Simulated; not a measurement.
## Nudged elastic band run: CH₄Cl₂Si

The input (input.yaml):

```yaml
crystal:
  periodic: [false, false, false]
  atoms:
    - { symbol: Si, position_ang: [0.07672, 0.017134, 0.219752] }
    - { symbol: H, position_ang: [-0.230871, -0.161214, 1.674011] }
    - { symbol: Cl, position_ang: [2.137343, 0.217334, 0.029975] }
    - { symbol: C, position_ang: [-0.764636, 1.498469, -0.544742] }
    - { symbol: H, position_ang: [-1.866304, 1.385237, -0.488953] }
    - { symbol: H, position_ang: [-0.473303, 2.425472, -0.010061] }
    - { symbol: H, position_ang: [-0.47334, 1.598116, -1.60907] }
    - { symbol: Cl, position_ang: [-0.528709, -1.707348, -0.771013] }
basis:
  gaussian: { orbitals: def2-SVP }
hamiltonian:
  xc: pbe
  dispersion: d4
neb:
  order_check: false
  images: 2
  f_tol: 0.03
  max_iterations: 60
  climbing: true
  final_atoms:
    - { symbol: Si, position_ang: [-0.65700875, -0.11186558, 0.43717626] }
    - { symbol: H, position_ang: [1.10585539, -0.11659827, 1.35255511] }
    - { symbol: Cl, position_ang: [2.25823692, 0.29345863, 0.72004075] }
    - { symbol: C, position_ang: [-0.91876893, 1.46595382, -0.58868301] }
    - { symbol: H, position_ang: [-1.99951755, 1.55259958, -0.83964086] }
    - { symbol: H, position_ang: [-0.61858286, 2.36555844, -0.01374076] }
    - { symbol: H, position_ang: [-0.3578307, 1.43213695, -1.54549952] }
    - { symbol: Cl, position_ang: [-0.93548352, -1.60804357, -1.02230898] }
  initial_path:
    images:
      - { positions_ang: [[0.07672, 0.017134, 0.219752], [-0.230871, -0.161214, 1.674011], [2.137343, 0.217334, 0.029975], [-0.764636, 1.498469, -0.544742], [-1.866304, 1.385237, -0.488953], [-0.473303, 2.425472, -0.010061], [-0.47334, 1.598116, -1.60907], [-0.528709, -1.707348, -0.771013]] }
      - { positions_ang: [[0.02576499, 0.00644605, 0.0755388], [0.36302854, -0.04804159, 1.57575948], [2.22169494, 0.07627728, 0.38065412], [-0.84209833, 1.51505611, -0.60004842], [-1.91058962, 1.30683856, -0.74491938], [-0.73418914, 2.34953469, 0.09912356], [-0.40385494, 1.79695279, -1.56257989], [-0.84285643, -1.7298639, -0.72362927]] }
      - { positions_ang: [[-0.21881126, -0.03655381, 0.14801355], [0.808604, -0.03316968, 1.46860752], [2.26199291, 0.10165216, 0.61067604], [-0.89347597, 1.50421772, -0.61469542], [-1.95499414, 1.36262609, -0.86181533], [-0.78261576, 2.32956351, 0.09789698], [-0.36535184, 1.74162644, -1.54138973], [-0.97844794, -1.69676243, -0.8073946]] }
      - { positions_ang: [[-0.65700875, -0.11186558, 0.43717626], [1.10585539, -0.11659827, 1.35255511], [2.25823692, 0.29345863, 0.72004075], [-0.91876893, 1.46595382, -0.58868301], [-1.99951755, 1.55259958, -0.83964086], [-0.61858286, 2.36555844, -0.01374076], [-0.3578307, 1.43213695, -1.54549952], [-0.93548352, -1.60804357, -1.02230898]] }
```

Run as:

```bash
$ dft run input.yaml --threads 2 --pin off --max-ram 3072MiB --backend cpu --events-out ev --progress --plain --runs-dir out
```

Output, in part (warnings, iteration lines, the closing report on the highest movable image, with atoms numbered from 0):

```
NEB end point (image 0): max|allowed force component| = 8.509e-3 eV/Å (the criterion of neb.relax_end_points is 1.000e-2)
NEB end point (image 3): max|allowed force component| = 1.306e-2 eV/Å (the criterion of neb.relax_end_points is 1.000e-2)
NEB iter   1: max|band force component| = 3.108e0 eV/Å  barrier→ = 2.8742 eV  barrier← = 0.2096 eV  Δτ_max = 0.2000 Å  (107 SCF iters)
NEB iter   2: max|band force component| = 8.556e-1 eV/Å  barrier→ = 2.6646 eV  barrier← = 0.0000 eV  Δτ_max = 0.1358 Å  (66 SCF iters)
NEB iter   3: max|band force component| = 5.438e-1 eV/Å  barrier→ = 2.6646 eV  barrier← = 0.0000 eV  Δτ_max = 0.0571 Å  (56 SCF iters)
NEB iter   4: max|band force component| = 1.328e0 eV/Å  barrier→ = 2.2969 eV  barrier← = -0.3676 eV  CI = image 2  Δτ_max = 0.1919 Å  (56 SCF iters)
NEB iter   5: max|band force component| = 8.462e-1 eV/Å  barrier→ = 2.6633 eV  barrier← = -0.0013 eV  CI = image 2  Δτ_max = 0.1180 Å  (63 SCF iters)
NEB iter   6: max|band force component| = 2.738e-1 eV/Å  barrier→ = 2.6719 eV  barrier← = 0.0074 eV  CI = image 2  Δτ_max = 0.0738 Å  (57 SCF iters)
NEB iter   7: max|band force component| = 1.109e-1 eV/Å  barrier→ = 2.6771 eV  barrier← = 0.0125 eV  CI = image 2  Δτ_max = 0.0350 Å  (58 SCF iters)
NEB iter   8: max|band force component| = 1.096e-1 eV/Å  barrier→ = 2.6787 eV  barrier← = 0.0141 eV  CI = image 2  Δτ_max = 0.0135 Å  (58 SCF iters)
NEB iter   9: max|band force component| = 3.588e-2 eV/Å  barrier→ = 2.6777 eV  barrier← = 0.0131 eV  CI = image 2  Δτ_max = 0.0075 Å  (60 SCF iters)
NEB iter  10: max|band force component| = 4.077e-2 eV/Å  barrier→ = 2.6773 eV  barrier← = 0.0128 eV  CI = image 2  Δτ_max = 0.0038 Å  (60 SCF iters)
NEB iter  11: max|band force component| = 3.600e-2 eV/Å  barrier→ = 2.6772 eV  barrier← = 0.0126 eV  CI = image 2  Δτ_max = 0.0075 Å  (46 SCF iters)
NEB iter  12: max|band force component| = 1.307e-2 eV/Å  barrier→ = 2.6771 eV  barrier← = 0.0125 eV  CI = image 2  Δτ_max = 0.0000 Å  (109 SCF iters)
Total energy: -33998.61206163 eV, -1249.4259481780 hartree
Atom 0 at    -0.561358    -0.099385     0.425906 Å, force    -0.002146     0.004172    -0.001089 eV/Å
Atom 1 at     0.936254    -0.122646     1.355039 Å, force    -0.004050     0.000713    -0.001050 eV/Å
Atom 2 at     2.143920     0.300289     0.608665 Å, force     0.003774    -0.001237    -0.000367 eV/Å
Atom 3 at    -0.895474     1.473252    -0.575564 Å, force     0.013382    -0.005246    -0.003467 eV/Å
Atom 4 at    -1.981339     1.532135    -0.803533 Å, force    -0.005952     0.001480     0.000461 eV/Å
Atom 5 at    -0.603940     2.372097     0.003962 Å, force    -0.002197    -0.001776     0.001150 eV/Å
Atom 6 at    -0.344364     1.458485    -1.537744 Å, force    -0.004611     0.001222     0.003221 eV/Å
Atom 7 at    -0.816798    -1.641028    -0.976831 Å, force     0.001802     0.000673     0.001141 eV/Å
Dipole moment:    -0.315257     0.284881     0.026767 e Å
```

It converged. Neighbouring images differ by up to 1.6 eV, so the band resolves the path poorly. Another band between the same ends (5 images) ends at a top of the same energy, where a vibrational analysis finds 1 clearly imaginary mode. So few images can step over the top or miss a turn of the path. The orbitals stay closed-shell, which can raise the energy where a bond breaks towards radicals; this wasn't checked here.

Final band (atoms are numbered from 1 in the order of the input):

```csv
image,path coordinate (Å),energy (eV),Si1–H2 (Å),Si1–Cl3 (Å),H2–Cl3 (Å)
0,0.00,0.00,1.50,2.08,2.91
1,0.87,1.04,1.47,2.20,2.22
2,1.73,2.68,1.76,2.74,1.48
3,2.02,2.66,1.99,2.96,1.38
```

The run took 39 s on 2 threads of Arm Neoverse V2, on a shared host, peak memory 0.12 GiB.
